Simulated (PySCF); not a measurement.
Compound: Mo(H2S)(CO)5, C5H2MoO5S (singlet state).
Bonds: Mo1–S2, Mo1–C5, Mo1–C7, Mo1–C9, Mo1–C11, Mo1–C13, C5–O6, C7–O8, C9–O10, C11–O12, C13–O14. Hydrogens: H3, H4 on S2.

The calculation used PBE0-D3(BJ)/def2-SVP geometry optimisation, gas phase, def2 core potentials past Kr in PySCF.

(1) What internal coordinates does the optimisation give?

Answers

(1) 
| bond | length (Å) |
| --- | --- |
| Mo1–S2 | 2.593 |
| Mo1–C5 | 1.977 |
| Mo1–C7 and 3 like bonds | 2.044 |
| S2–H3, S2–H4 | 1.353 |
| C5–O6 | 1.149 |
| C7–O8 and 3 like bonds | 1.145 |

Bonds in one row agree within 0.01 Å and their mean is given. A selection of angles:
| angle | degrees |
| --- | --- |
| S2–Mo1–C5 | 178.5 |
| S2–Mo1–C7 | 89.3 |
| S2–Mo1–C9 | 91.7 |
| C5–Mo1–C7 | 89.3 |
| C7–Mo1–C9 | 179.0 |
| C7–Mo1–C11 | 89.9 |
| Mo1–C5–O6 | 179.7 |
| Mo1–C7–O8 | 177.9 |
| Mo1–C9–O10 | 179.0 |
| H3–S2–Mo1 | 105.3 |
| H4–S2–Mo1 | 105.5 |

Mo1 (molybdenum bonded to 5 C and S) is octahedral (the three widest angles are 179.0°, 178.7° and 178.5°, the others run from 89.3° to 91.7°). The C–Mo distances run from 1.977 Å (Mo1–C5) to 2.047 Å (Mo1–C7), a spread of 0.070 Å. S2 (sulfur bonded to Mo and 2 H) is pyramidal (angles 105.5°, 105.3° and 92.2°, sum 303.0°, 0.73 Å off the plane of its three neighbours).

Point group: near Cs, missed by 0.16 Å at most; the miss may be what the optimiser left on a soft mode. Stationary, but not proved a minimum.

Hardware: one thread of an Arm Neoverse V2 (shared host). Cost: 4.1 min wall, 0.98 GiB resident at most. These figures are those of the optimisation.
